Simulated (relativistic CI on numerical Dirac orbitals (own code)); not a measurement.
# Ra V: q coefficients and field-shift factors

Computed by Dirac-Coulomb-Breit CI, KLI orbitals optimised for each configuration, valence Slater integrals scaled by 0.85, P86 correlation energy added to each configuration, derivatives by finite differences, QED left out (own radial code, finite nucleus).

Configuration list (outside the closed core [Xe] 4f14 5d10): 6s2.6p4, 6s.6p5, 6s2.6p3.6d, 6p6, 6s2.6p3.5f, 6s2.6p3.6f. Double excitations out of closed p, d and f shells are left out; levels of such configurations are missing from the list, as are those of other unlisted configurations, and high levels can miss mixing partners.

With x = (α/α₀)² − 1 an excitation energy changes as ω = ω₀ + qx; K = 2q/ω₀ is the relative enhancement. Terms are leading LS components, so labels can repeat. The field-shift factor is F = δν/δ⟨r²⟩ for the transition from the lowest level.

Lowest level 6s2.6p4 3P_2.

| Level | ω₀ (cm⁻¹) | q (cm⁻¹) | K | F (GHz/fm²) |
| --- | --- | --- | --- | --- |
| 6s2.6p4 1S_0 | 12847.3 | 2754 | 0.429 | -4.03 |
| 6s2.6p4 3P_1 | 50374.3 | 74980 | 2.98 | -28.9 |
| 6s2.6p4 1D_2 | 57333.2 | 74060 | 2.58 | -28.2 |
| 6s2.6p4 3P_0 | 114267.7 | 150000 | 2.63 | -62.1 |
| 6s2.6p3.6d 3F°_2 | 150191.7 | 5051 | 0.0673 | 7.43 |
| 6s2.6p3.6d 5D°_1 | 152336.9 | 11370 | 0.149 | -6.79 |
| 6s2.6p3.6d 5D°_3 | 152980.2 | 4881 | 0.0638 | 16.9 |
| 6s2.6p3.6d 5D°_0 | 153756.6 | 5609 | 0.073 | 15.6 |
| 6s2.6p3.6d 3P°_2 | 155584.9 | 29750 | 0.382 | -61.6 |
| 6s2.6p3.6d 5D°_4 | 156601.5 | 7159 | 0.0914 | 18.5 |
| 6s2.6p3.5f 3G_3 | 156992.9 | 27090 | 0.345 | -2.77 |
| 6s2.6p3.5f 5F_4 | 159268.1 | 29840 | 0.375 | -3.17 |
| 6s2.6p3.5f 5F_2 | 161509.2 | 30740 | 0.381 | -4.09 |
| 6s2.6p3.5f 5F_5 | 162638.7 | 30850 | 0.379 | -2.5 |
| 6s2.6p3.5f 5F_1 | 163174.4 | 32500 | 0.398 | -4.72 |
| 6s2.6p3.5f 3D_3 | 164223.5 | 30330 | 0.369 | -2.37 |
| 6s2.6p3.5f 3F_4 | 173323.5 | 27990 | 0.323 | -1.7 |
| 6s2.6p3.6d 3D°_3 | 174233.7 | 10510 | 0.121 | 16.8 |
| 6s2.6p3.6d 3D°_1 | 174381.6 | 25750 | 0.295 | -28.1 |
| 6s2.6p3.5f 3F_2 | 176030.2 | 31380 | 0.356 | -2.31 |
| 6s.6p5 3P°_2 | 178745.8 | 82340 | 0.921 | -172 |
| 6s2.6p3.6d 3D°_1 | 188821.5 | 80680 | 0.855 | -117 |
| 6s2.6p3.6d 1S°_0 | 197667.2 | 78690 | 0.796 | -28.4 |

At this charge configurations can still be misplaced by up to about 7 % of their energy. Levels and lines within the n = 5 or 6 shells can be off by up to 10 % or somewhat more, and those that change n by about 2 %, since core polarisation is missing. Levels that differ in their count of f electrons can be misplaced by several ten thousand cm⁻¹, since the correlation energy of f electrons is missing or only estimated; rates across such gaps can be off by orders of magnitude.
